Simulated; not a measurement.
The gradient vanishes at this geometry of [W(O)2F]+.

```xyz
4

W      0.1908     0.3886     0.2769
O      1.3910    -0.4539    -0.5418
O     -0.5349    -0.7790     1.2415
F     -1.0469     0.8441    -0.9765
```
Charge +1, spin multiplicity 1.

Problem. Minimum or saddle, according to B3LYP (VWN5)/def2-TZVP with def2 ECPs, unrestricted as run?

Solution. Minimum. Harmonic wavenumbers (cm⁻¹): 247, 266, 389, 759, 1038, 1089. No other multiplicity that converged ends lower. At this point <S²> = 0.00. Spin–orbit coupling is left out, which matters for heavy atoms.
